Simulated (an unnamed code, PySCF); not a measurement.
Gas-phase reaction 4 R1 → 4 P1 + P2, each structure at its B3LYP-D3(BJ)/def2-TZVP stationary point, reached from a drawn start (curvature not checked).
R1: C2H6 (SMILES CC), charge 0, multiplicity 1.
P1, CH4 (SMILES C) (charge 0, multiplicity 1, Z-matrix in Å and degrees):
```
C
H 1 1.0893
H 1 1.0893 2 109.47
H 1 1.0893 2 109.47 3 -120.00
H 1 1.0893 2 109.47 3 120.00
```
P2, C4H8 (SMILES C1CCC1) (charge 0, multiplicity 1):
```
atom    x (Å)    y (Å)    z (Å)
----  -------  -------  -------
C      0.3016   0.8778  -0.5681
C      1.0412  -0.2798   0.1482
C     -0.3150  -0.7139   0.7585
C     -1.0277   0.1159  -0.3386
H      0.3404   1.7988   0.0155
H      0.5867   1.1050  -1.5952
H      1.4136  -1.0177  -0.5640
H      1.8477  -0.0208   0.8338
H     -0.5312  -1.7809   0.8100
H     -0.4650  -0.2804   1.7484
H     -1.2889  -0.5008  -1.1999
H     -1.9032   0.6966  -0.0487
```

P less R. No zero-point or thermal terms.

Frozen-core correlation throughout.

Codes used: unnamed code (Gaussian basis) for Hartree–Fock, density functionals and correlated methods; PySCF for the D3/D4 terms. No computed number here is a measurement.

Q: What is the computed reaction energy (CCSD/cc-pVTZ)?

A: 87 kJ/mol

Q: What reaction energy does SCS-MP2/cc-pVTZ give?

A: 82 kJ/mol

Q: What is the computed reaction energy (B3LYP-D3(BJ)/def2-TZVPP)?

A: 89 kJ/mol

The unnamed code is a quantum-chemistry and plane-wave program.
